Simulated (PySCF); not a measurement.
These 2 structures share the formula C3H9InO. Theory: PBE0-D3(BJ)/def2-SVP geometry optimisation, gas phase, def2 core potentials past Kr in PySCF. One conformer each; no zero-point energy, no entropy. No frequencies were run at this level. Point groups hold within 0.08 Å.

Question: Rank from lowest to highest electronic energy at this level (kJ/mol).
A. InH2(OiPr) (`CC([O][InH2])C`)
B. In(OCMe2)H3 (`[H][In]([H])([H])<-[O]=C(C)C`)

Answer: A (0.0), B (31.9).

| SMILES | E (Eh) | E rel (kJ/mol) | dipole (D) | point group | A, B, C (MHz) |
| --- | --- | --- | --- | --- | --- |
| [H][In]([H])[O]C(C)C | -384.70719 | 0.0 | 1.45 | near Cs | 5892, 1330, 1254 |
| [H][In]([H])([H])<-[O]=C(C)C | -384.69505 | 31.9 | 5.51 | – | 7780, 1027, 933.0 |

Question: How do the relative energies change in single points at KT2/pcSseg-1 (def2-TZVP on In) (no added dispersion term) on the same geometries?

Answer: 
| SMILES | PBE0-D3(BJ)/def2-SVP (kJ/mol) | KT2/pcSseg-1 (def2-TZVP on In) (kJ/mol) | shift |
| --- | --- | --- | --- |
| [H][In]([H])[O]C(C)C | 0.0 | 0.0 | 0.0 |
| [H][In]([H])([H])<-[O]=C(C)C | 31.9 | 60.6 | +28.7 |

Each column counts from its own lowest isomer. The order is unchanged; the largest shift is 28.7 kJ/mol.

Question: As an exercise, what shares would exp(−E/RT) give at 2000 K from these electronic energies alone (no entropy, no degeneracies)?

Answer: RT = 16.629 kJ/mol: [H][In]([H])[O]C(C)C 87.2 %, [H][In]([H])([H])<-[O]=C(C)C 12.8 %.

Wall times with 14 atoms in the input: KT2/pcSseg-1 In:def2-TZVP NMR shielding (2 runs), 28 to 68 s each; PBE0-D3(BJ)/def2-SVP geometry optimisation (2 runs), 63 s to 1.7 min each. They ran on one thread of AMD EPYC or Arm Neoverse V1. Each time covers all that its run computed. The hosts were shared with other jobs, which can slow a run.
